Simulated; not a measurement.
The numbers below are computed, except where a source is named.
Spin polarisation of the 5f9 shell in Bk2+. Start: [Rn] 5f(up 4.5, down 4.5); electrons of 5f are moved from spin down to spin up, other shells keep equal spins. Code: a radial shooting solver on a logarithmic mesh with Libxc functionals. Model: non-relativistic Kohn-Sham, r2SCAN, spin-polarised, spherical densities, point nucleus; meta-GGA in the generalised Kohn-Sham scheme.

moment (Bohr magnetons)  E - E(0) (eV)  e(5f up) (eV)  e(5f down) (eV)  6p down minus up (eV)  6s down minus up (eV)  5d down minus up (eV)
0                                0.000        -23.717          -23.717                 0.000                  0.000                 0.000
1                               -0.207        -24.120          -23.291                  0.337                  0.462                  0.877
2                               -0.829        -24.498          -22.839                  0.674                  0.924                  1.754
3                               -1.866        -24.852          -22.363                  1.013                  1.388                  2.631
4                               -3.319        -25.181          -21.860                  1.355                  1.853                  3.508
5                               -5.187        -25.486          -21.331                  1.701                  2.321                  4.385

At moment 5 the spin-polarisation energy is -5.187 eV and the 5f exchange splitting 4.155 eV, that is 0.831 eV per Bohr magneton; E = -I m^2/4 would give I = 0.830 eV.

Time and hardware: 6 timed runs behind this needed 0.22 s of wall time each, on one thread (processor not recorded).
